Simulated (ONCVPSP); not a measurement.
## aluminium (Al) ONCV: all-electron and pseudo phase curves

aluminium (Al), optimised norm-conserving Vanderbilt (ONCV), made with ONCVPSP 4.0.1 (PBE, scalar-relativistic). Core [Ne], reference 3s2 3p1. Waves: 3s: rc 2.15 bohr, ncon 5, nbas 8, qcut 3.7 1/bohr, 2 projectors, debl 1.3 Ha; 3p: rc 1.90 bohr, ncon 3, nbas 6, qcut 4.3 1/bohr, 2 projectors, debl 2.6 Ha; d scattering state at 0.05 Ha: rc 1.95 bohr, ncon 3, nbas 7, qcut 4.4 1/bohr, 2 projectors, debl 2.8 Ha. Local part: polynomial inside 1.45 bohr (lpopt 2, dvloc0 4 Ha). Core correction: Teter function, fcfact 3.75, rcfact 1.55.

The phase is arctan(r·R′/R) of the radial function R(r), unwrapped; energies in Ha, scanned from -2 to 5 Ha. A pole is an energy at which the radial function vanishes at the test radius. The pseudo phase is shifted by a multiple of π to meet the all-electron one at the reference energy, and phase errors are pseudo minus all-electron; the curves can meet again beyond the range given. Levels narrower than the energy grid can be missing from the lists of poles.

For each channel, where are the poles, and over which energies does the pseudopotential scatter like the atom?

| channel | radius (bohr) | reference energy (Ha) | poles, all-electron | poles, pseudo | unbroken range about the reference energy with phases within 0.05 rad | phase error 1 Ha above the reference energy (rad) |
| --- | --- | --- | --- | --- | --- | --- |
| s | 2.18 | -0.28 | 1.00 | 1.00 | below 2.6 | -0.000 |
| p | 1.93 | -0.10 | 2.17 | 2.17 | below 4.2 | -0.000 |
| d | 1.99 | 0.05 | 2.07 | 2.07 | below 3.8 | +0.001 |

Phases in the p channel:

```tsv
E (Ha)	all-electron	pseudo
-1.98	1.220	1.196
-1.62	1.148	1.135
-1.26	1.050	1.042
-0.90	0.889	0.884
-0.54	0.583	0.581
-0.18	-0.007	-0.007
0.18	-0.689	-0.689
0.54	-1.083	-1.084
0.90	-1.284	-1.285
1.26	-1.402	-1.402
1.62	-1.482	-1.482
1.98	-1.543	-1.543
2.34	-1.595	-1.595
2.70	-1.645	-1.645
3.06	-1.701	-1.701
3.42	-1.770	-1.769
3.78	-1.874	-1.866
4.14	-2.066	-2.032
4.50	-2.537	-2.385
4.86	-3.527	-3.158
```

The ONCVPSP run behind this took 2.9 s of wall time on one thread (processor not recorded).
